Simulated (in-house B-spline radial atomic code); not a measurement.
# Removing one electron from Mc79+

Closed shell [Ar] 3d10 4s2 4p6. Computed with an all-electron radial atomic-structure program (B-spline basis): Koopmans values of Dirac-Hartree-Fock plus a diagonal self-energy, in second order or with its direct term screened (direct RPA, with the hole-particle interaction, or full time-dependent Hartree-Fock), linearised in energy; no-pair Dirac-Coulomb Hamiltonian, finite nucleus. Shifts add to the Koopmans value (the ΔSCF shift is orbital relaxation alone); the final value takes TDHF screening with Breit and QED.

The configuration is carried over from the isoelectronic series.

Command:
```bash
python run_mb.py task.json out
```
Settings (nuclear radius in fm, box in bohr, cutoff in hartree):
```
basis_form          2
Z                   115
core_configuration  [Ar] 3d10 4s2 4p6
rms_radius          6.10357
mass_number         290
speed_of_light      137.036
box_radius          1.854
lmax                7
intervals           55
virtual_cutoff      52900.0
```

Cost of the run: 30 s on 1 thread of Intel(R) Xeon(R) 6975P-C (shared host).

Energies in eV:

| subshell | Koopmans | ΔSCF shift | second order | direct RPA | hole-particle | TDHF | Breit + QED | final |
| --- | --- | --- | --- | --- | --- | --- | --- | --- |
| 4p3/2 | 6781.54 | -0.728 | ? | ? | ? | ? | ? | ? |

What does the self-energy do to 4p3/2?

It shifts the removal energy by 2.164 eV in second order, 1.783 with direct RPA, 1.932 with the hole-particle term and 1.992 with TDHF screening (quasi-particle weight 0.998); Breit and QED add -10.169 eV. The final value is 6773.36 eV.
